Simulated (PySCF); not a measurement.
Symmetry of computed structures. Method: PBE0/pcSseg-1 in PySCF (dipole) on a GFN2-xTB geometry, gas phase. The symmetry is that of the one conformer found, every atom within 0.08 Å of its image; none is proved a minimum here.

`[S:1]=[P:2]1([n:3]2[cH:4][cH:5][cH:6][cH:7]2)[CH2:8][CH2:9][CH2:10]1` with S1–P2–N3–C4 -84°, S1–P2–C8–C9 139°, P2–C8–C9–C10 -18°, C8–C9–C10–P2 18°, S1–P2–C10–C9 -139°: symmetry, top, dipole?

Cs; asymmetric top; symmetry number 1; 2 operations, which sort the 20 atoms into 13 sets; dipole 4.20 D, in the ab plane, which is the mirror; heavy atoms equivalent by symmetry: C4/C7, C5/C6, C8/C10.

`[O:1]=[N+:2]([O-:3])[c:4]1[cH:5][cH:6][c:7]([Cl:8])[cH:9][cH:10]1`: symmetry, top, dipole?

C2v; near-prolate asymmetric top; symmetry number 2; 4 operations, which sort the 14 atoms into 9 sets; dipole 3.19 D, along a, the twofold axis; heavy atoms equivalent by symmetry: O1/O3, C5/C10, C6/C9.

`[CH2:1]=[CH:2]/[C:3]([CH2:4][CH3:5])=[C:6](/[CH3:7])[S:8][CH3:9]` with C1–C2–C3–C4 -2°, C2–C3–C4–C5 -88°, C3–C6–S8–C9 143°: symmetry, top, dipole?

C1; asymmetric top; symmetry number 1; this conformer is chiral (no improper operation); dipole 2.08 D.

`[CH3:1][O:2][CH2:3][Si@@H:4]1[CH2:5][SiH2:6][C@H:7]([F:8])[CH2:9]1` with C1–O2–C3–Si4 -179°, O2–C3–Si4–C5 -64°, C3–Si4–C5–Si6 -102°, Si4–C5–Si6–C7 5°, C5–Si6–C7–F8 88°, Si6–C7–C9–Si4 42°: symmetry, top, dipole?

C1; near-prolate asymmetric top; symmetry number 1; this conformer is chiral (no improper operation); dipole 0.67 D; A, B, C = 1850, 668.0, 631.2 MHz.

`[CH2:1]=[C:2]([C:3]#[N:4])[S:5][C:6]([F:7])([F:8])[F:9]` with C1–C2–S5–C6 1°: symmetry, top, dipole?

Cs; near-prolate asymmetric top; symmetry number 1; 2 operations, which sort the 11 atoms into 10 sets; dipole 2.80 D, in the ab plane, which is the mirror.

Point group, rotor type and polarity of `[CH3:1][O:2][c:3]1[cH:4][cH:5][c:6]([O:7][CH3:8])[c:9]([Cl:10])[cH:11]1` with C1–O2–C3–C4 180°, C5–C6–O7–C8 0°, H–C1–O2–C3 -61° (nearest H), H–C8–O7–C6 61° (nearest H)?

Cs; asymmetric top; symmetry number 1; 2 operations, which sort the 20 atoms into 18 sets; dipole 1.63 D, in the ab plane, which is the mirror; heavy atoms equivalent by symmetry: none.

What symmetry has `[CH2:1]=[P:2][CH:3]1[CH2:4][CH2:5]1` with C1–P2–C3–C4 146°?

Cs; near-prolate asymmetric top; symmetry number 1; 2 operations, which sort the 12 atoms into 9 sets; dipole 1.31 D, in the ab plane, which is the mirror.

Timing: 7 timed runs behind this (PBE0/pcSseg-1 NMR shielding; inputs of 11 to 23 atoms) took 9.8 s to 2.5 min of wall time each (median 52 s), on one thread of various Arm Neoverse and Intel Xeon processors (where recorded). Some hosts were shared with other jobs.
